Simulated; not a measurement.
Geometry (Å), basis def2-TZVPD:
```xyz
2

Ga     0.00000     0.00000    -0.05278
H      0.00000     0.00000     1.63627
```

Output of a run of the program:

```
WARN dft: RAYON_NUM_THREADS=1 ignored (pool sized by the plan → 1); use --threads N
Functional definition: B3LYP
integrals: 0.01 GiB planned
470 factors; their error is unknown
mean field: 0.18 GiB planned
mean field evaluation 1: about -52391.9409 eV, gradient 1.4e1 eV
mean field evaluation 2: about -52391.7210 eV, gradient 1.8e1 eV
mean field evaluation 4: about -52392.4476 eV, gradient 4.4e-1 eV
mean field evaluation 8: about -52392.5816 eV, gradient 2.4e-3 eV
mean field evaluation 16: about -52392.5816 eV, gradient 4.1e-2 eV
mean field -52392.58163547 eV, -1925.3918621363 hartree, gradient 5.7e-5 eV, S^2 2.006558; 1 other end points of the search recorded, 0 dependent functions left out
reference -52392.58180348 eV, -1925.3918683104 hartree; 17, 15 occupied and 46, 48 virtual orbitals, 470 factors
Total energy: -52392.58180348 eV, -1925.3918683104 hartree
```

Question: Write an input that produces this run.

Answer: The 17 and 15 occupied orbitals and S² near 2 mark a triplet, an excited state of GaH, whose ground state is a closed-shell singlet. One answer among several that fit: 
Input:
```yaml
crystal:
  periodic: [false, false, false]
  atoms:
    - {symbol: Ga, position_ang: [-0.00000000, -0.00000000, -0.05278277]}
    - {symbol: H, position_ang: [0.00000000, 0.00000000, 1.63626580]}
basis:
  gaussian:
    orbitals: def2-TZVPD
hamiltonian:
  xc: {name: B3LYP}
magnetization: {spin_polarized: true, initial_magnetization: 2}
```
